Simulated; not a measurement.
An input meant for 1-ethyl-3-methylimidazolium tris(triflyl)methide (C10H11F9N2O6S3) (charge 0, singlet).

```yaml
crystal:
  periodic: [false, false, false]
  atoms:
    - {symbol: C, position_ang: [4.052812, 1.862253, 1.693920]}
    - {symbol: C, position_ang: [3.012085, 0.810922, 1.349162]}
    - {symbol: N, position_ang: [1.692580, 1.114694, 1.917981]}
    - {symbol: C, position_ang: [1.190338, 0.643162, 3.110241]}
    - {symbol: C, position_ang: [-0.088515, 1.116497, 3.219751]}
    - {symbol: N, position_ang: [-0.336869, 1.875159, 2.098428]}
    - {symbol: C, position_ang: [-1.650674, 2.344593, 1.670587]}
    - {symbol: C, position_ang: [0.746587, 1.847729, 1.317759]}
    - {symbol: H, position_ang: [5.018630, 1.579297, 1.250370]}
    - {symbol: H, position_ang: [4.189852, 1.956543, 2.782183]}
    - {symbol: H, position_ang: [3.772527, 2.847642, 1.291272]}
    - {symbol: D, position_ang: [2.861888, 0.706470, 0.263798]}
    - {symbol: H, position_ang: [3.290243, -0.181591, 1.732723]}
    - {symbol: H, position_ang: [1.775229, 0.006871, 3.769412]}
    - {symbol: H, position_ang: [-0.845439, 0.957302, 3.983188]}
    - {symbol: H, position_ang: [-2.149879, 1.538416, 1.107411]}
    - {symbol: H, position_ang: [-1.526136, 3.218192, 1.018445]}
    - {symbol: H, position_ang: [-2.231219, 2.631224, 2.556089]}
    - {symbol: H, position_ang: [0.817714, 2.259931, 0.313677]}
    - {symbol: O, position_ang: [-3.582204, -1.095264, -2.479206]}
    - {symbol: S, position_ang: [-2.761083, -0.743623, -1.320764]}
    - {symbol: O, position_ang: [-2.875150, 0.579814, -0.694255]}
    - {symbol: C, position_ang: [-1.135712, -1.150648, -1.734356]}
    - {symbol: S, position_ang: [0.103659, -0.688562, -0.665680]}
    - {symbol: O, position_ang: [-0.551178, -0.496954, 0.650335]}
    - {symbol: O, position_ang: [1.045909, 0.346105, -1.137992]}
    - {symbol: C, position_ang: [1.231483, -2.190111, -0.355007]}
    - {symbol: F, position_ang: [0.615942, -3.328637, -0.609314]}
    - {symbol: F, position_ang: [1.535900, -2.141926, 0.957125]}
    - {symbol: F, position_ang: [2.360229, -2.103419, -1.032946]}
    - {symbol: S, position_ang: [-0.722855, -1.812410, -3.276087]}
    - {symbol: O, position_ang: [-1.556851, -2.937588, -3.675619]}
    - {symbol: O, position_ang: [0.745650, -1.900897, -3.245816]}
    - {symbol: C, position_ang: [-1.097304, -0.444492, -4.536397]}
    - {symbol: F, position_ang: [-1.127568, 0.745946, -3.938722]}
    - {symbol: F, position_ang: [-2.255577, -0.666390, -5.133706]}
    - {symbol: F, position_ang: [-0.125472, -0.447919, -5.444429]}
    - {symbol: C, position_ang: [-3.261173, -1.952016, 0.062964]}
    - {symbol: F, position_ang: [-4.459320, -2.443220, -0.228711]}
    - {symbol: F, position_ang: [-2.390825, -2.950277, 0.163706]}
    - {symbol: F, position_ang: [-3.328236, -1.312786, 1.228459]}
basis:
  gaussian: {orbitals: def2-SVP, fitting: {mean_field: def2-universal-jkfit}}
hamiltonian: {xc: {name: PBE0}, dispersion: d3bj}
scf: {lower_state_search: off}
```

```sh
$ dft run in.yaml --threads 2 --pin off --events-out ev --progress --plain --max-ram 32768MiB --backend cuda --devices 0, --max-vram 18GiB
```

Shortened log:

```
Error: YAML parse error: error: line 15 column 16: `D` is not an element symbol (H … Og, case-exact)
13 |     - {symbol: H, position_ang: [4.189852, 1.956543, 2.782183]}
14 |     - {symbol: H, position_ang: [3.772527, 2.847642, 1.291272]}
15 |     - {symbol: D, position_ang: [2.861888, 0.706470, 0.263798]}
16 |     - {symbol: H, position_ang: [3.290243, -0.181591, 1.732723]}
17 |     - {symbol: H, position_ang: [1.775229, 0.006871, 3.769412]}
```

In this input an element symbol is wrong. The input was rejected before any iteration.

Cost: the calculation behind this (41 atoms in its input) lasted 0.05 s of wall time on one NVIDIA H100 GPU, with 2 threads of AMD EPYC 7R13. The host and GPU were shared, so the time is rough. The program was a development build.
